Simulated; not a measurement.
Reactions of FH5InNSi, SMILES `N[SiH2][InH][F]`.

Gas-phase electronic energies from the program, PBE0-D4/def2-TZVP geometries. CCSD(T)/CBS is the MP2 limit (def2-TZVPP, def2-QZVPP) plus CCSD(T) − MP2 in def2-TZVPP, frozen cores. This one scheme is used for every species, atoms too. For atomizations the MP2-based limit and the directly extrapolated one differ by several kJ/mol either way, and by 10 to 25 for some Ge, Se and Sn compounds, so smaller differences from it don't rank the levels. Open shells (•) are unrestricted, without spin–orbit coupling. Spin–orbit coupling would lower the free atoms: a little for F, Si; strongly for In. Elements past krypton have def2 core potentials. For In, Se outer-core shells are correlated without core-valence functions, so the limit isn't a true one: a few kJ/mol of doubt a bond, and 10 to 20 or more in all where bonds break to atoms. Scalar relativity is left out up to krypton. Each species was taken in one conformer, which may not be the lowest.

(1) Order these by ΔE at CCSD(T)/CBS, lowest first. (An estimate is asked.)
A. `N[SiH2][InH][F]` → F• + 5 H• + In• + N• + Si•
B. `N[SiH2][InH][F]` + dimethylamine → `C[N](C)[InH][F]` + `N[SiH3]`
C. `N[SiH2][InH][F]` + `CNC(C)C` → `CC(C)[NH][InH][F]` + `C[SiH2]N`
D. `N[SiH2][InH][F]` + H–F → `[F][InH][F]` + `N[SiH3]`
E. `N[SiH2][InH][F]` + H₂Se → `[F][InH][SeH]` + `N[SiH3]`
F. `N[SiH2][InH][F]` + `O[Si@H]1S[C@H]1F` → `O[SiH2][InH][F]` + `N[Si@@H]1S[C@@H]1F`
G. `N[SiH2][InH][F]` + `C[SiH](F)CF` → `C[SiH](F)[SiH2]N` + `F[CH2][InH][F]`
H. `N[SiH2][InH][F]` + `FC[SiH3]` → `N[SiH2]C(F)[SiH3]` + `[F][InH2]`

Largest T1 diagnostic: 0.017, for `[F][InH][F]`.

Answers

(1) E (-0.84 eV), C (-0.70 eV), D (-0.22 eV), F (-0.03 eV), B (+0.15 eV), H (+0.41 eV), G (+0.71 eV), A (+27.61 eV).

Wall-clock times of runs on species here (2 to 16 atoms): PBE0-D4/def2-TZVPP single point (20 runs), 0.15 to 4.5 s each on 2 to 4 threads, plus one NVIDIA H100 GPU for one of the runs; PBE0-D4/def2-TZVP vibrational analysis (16 runs), 1.2 s to 3.5 min each on 2 to 4 threads. They ran on various AMD EPYC, Arm Neoverse and Intel Xeon processors (where recorded). Some hosts and some GPUs were shared, so the times are rough. The program was a development build.
